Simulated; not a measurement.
All-electron atom: the barium ion Ba46+ in [Ne].

Method: non-relativistic Kohn-Sham, B86b exchange with PBE correlation, spin-unpolarised, spherical densities, point nucleus; relativity is left out, which matters for an element this heavy; computed with a radial shooting solver on a logarithmic mesh with Libxc functionals.

Energy parts (eV):
| part | energy |
|---|---|
| total | -157729.67 |
| kinetic | 157717.76 |
| electron-nucleus | -327958.34 |
| Hartree | 15034.39 |
| exchange-correlation | -2523.48 |

Orbitals (lengths in bohr, moments of r in powers of bohr; r(90%) holds 90 % of the orbital's charge):
orbital	occ.	eigenvalue (eV)	r(90%)	<r^2>	<1/r>
1s	2	-38749.81	0.0482	0.0009820	55.50
2s	2	-8436.624	0.174	0.01521	13.05
2p	6	-8176.356	0.156	0.01132	13.02

The highest occupied level is 2p at -8176.4 eV. The density falls to 0.001 e/bohr^3 at r = 0.42 bohr. Summed over all electrons, <r^2> = 0.1003 bohr^2, which gives a Langevin (diamagnetic) susceptibility term of -0.0794 x 10^-6 cm^3/mol. Virial ratio -V/T = 2.00008. The electron density at the nucleus is 1.22e+05 e/bohr^3. For comparison, the ionisation energy in NIST's Atomic Spectra Database is 8326 eV (theoretical). In exact Kohn-Sham theory the highest level is minus the ionisation energy, but local and semilocal functionals leave it too shallow, through self-interaction and a potential that decays too fast; potentials with the right tail come closer.

Run time: the run behind this took 0.04 s on one thread (processor not recorded).
